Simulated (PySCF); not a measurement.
## Two-component Hartree-Fock for Fm(90+) (fermium, charge +90)

Start: [Ne]. Calculated with PySCF 2.14 in an uncontracted even-tempered set (16 s from 94 bohr⁻², ratio 2.4; 14 p from 120 bohr⁻², ratio 2.4; 5 d from 410 bohr⁻², ratio 2.6; 4 f from 620 bohr⁻², ratio 2.6): generalised Hartree-Fock with the X2C-1e Hamiltonian and a Gaussian nucleus; one run each with spin-orbit coupling (SO) switched off, then screened by Boettger's factors.

```json
{"spinor shell": "1s1/2", "electrons": "2", "ε, spin-free (eV)": "-152955.0", "ε, screened SO (eV)": "-152853.7", "weight of nominal j (screened SO)": "1.000", "rms radius, screened SO (bohr)": "0.0133"}
{"spinor shell": "2s1/2", "electrons": "2", "ε, spin-free (eV)": "-37214.8", "ε, screened SO (eV)": "-37189.0", "weight of nominal j (screened SO)": "1.000", "rms radius, screened SO (bohr)": "0.0535"}
{"spinor shell": "2p1/2", "electrons": "2", "ε, spin-free (eV)": "-31870.0", "ε, screened SO (eV)": "-36401.4", "weight of nominal j (screened SO)": "1.000", "rms radius, screened SO (bohr)": "0.0444"}
{"spinor shell": "2p3/2", "electrons": "4", "ε, spin-free (eV)": "-31870.0", "ε, screened SO (eV)": "-30388.8", "weight of nominal j (screened SO)": "1.000", "rms radius, screened SO (bohr)": "0.0545"}
```

```json
{"quantity": "E (hartree)", "spin-free": "-22026.03142", "screened SO": "-22144.99269"}
{"quantity": "M_J", "spin-free": "0", "screened SO": "0"}
{"quantity": "⟨J²⟩", "spin-free": "0.000", "screened SO": "0.000"}
{"quantity": "⟨L²⟩", "spin-free": "0.000", "screened SO": "0.147"}
{"quantity": "⟨S²⟩", "spin-free": "0.000", "screened SO": "0.147"}
```

Breit and QED terms are absent; they matter most for the inner s and p1/2 levels.

Densities and radii are taken from the X2C orbitals without a picture-change correction, which distorts them close to the nucleus.

Without spin-orbit coupling the j labels of p, d and f shells carry no meaning; the spin-free column gives the mean over the occupied spinors of each nl shell.
